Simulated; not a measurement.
The structure below was handed to an optimiser as a first guess. C5H10Si (intended: SMILES C#C[Si](C)(C)C), all coordinates scaled by 0.85.

```xyz
16

C     -1.0290    -0.8669    -0.8524
Si    -0.0165     0.0072     0.0010
C      0.0178     1.4867    -0.5714
C     -0.4892     0.0366     1.5154
C      1.3950    -0.6103    -0.0851
C      2.3319    -1.0202    -0.1423
H     -1.8914    -0.4892    -0.7995
H     -1.0495    -1.7461    -0.5121
H     -0.7481    -0.8842    -1.7524
H     -0.8449     1.8636    -0.5186
H      0.2986     1.4691    -1.4714
H      0.6194     2.0061    -0.0641
H      0.1125     0.5563     2.0224
H     -1.3517     0.4141     1.5675
H     -0.5097    -0.8426     1.8554
H      3.1547    -1.3802    -0.1925
```
Charge 0, spin multiplicity 1.

Method: PBE0/def2-TZVP, restricted.

After 8 energy evaluations the energy has fallen by 308.4 kcal/mol and the intended bonds are there. The end point (C3v): minimum.

Final geometry:
Bond lengths (Å): C1–Si2 1.870, C1–H7 1.094, C1–H8 1.093, C1–H9 1.093, Si2–C3 1.870, Si2–C4 1.870, Si2–C5 1.842, C3–H10 1.094, C3–H11 1.093, C3–H12 1.093, C4–H13 1.093, C4–H14 1.094, C4–H15 1.093, C5–C6 1.207, C6–H16 1.066; angles (°): Si2–C1–H7 110.7, Si2–C1–H8 111.0, Si2–C1–H9 111.0, H7–C1–H8 108.1, H7–C1–H9 108.1, H8–C1–H9 107.9, C1–Si2–C3 110.8, C1–Si2–C4 110.8, C1–Si2–C5 108.1, C3–Si2–C4 110.8, C3–Si2–C5 108.1, C4–Si2–C5 108.1, Si2–C3–H10 110.7, Si2–C3–H11 111.0, Si2–C3–H12 111.0, H10–C3–H11 108.1, H10–C3–H12 108.1, H11–C3–H12 107.9, Si2–C4–H13 111.0, Si2–C4–H14 110.7, Si2–C4–H15 111.0, H13–C4–H14 108.1, H13–C4–H15 107.9, H14–C4–H15 108.1, Si2–C5–C6 180.0, C5–C6–H16 180.0.

Bonds are judged by distance (1.2 times the sum of covalent radii, 1.32 for bridging hydrogen, 1.5 where pieces are held stiffly; atoms across a flat four-ring of two O, N, S or halogen bridges, and doubly bridged s-block atoms, are not joined).
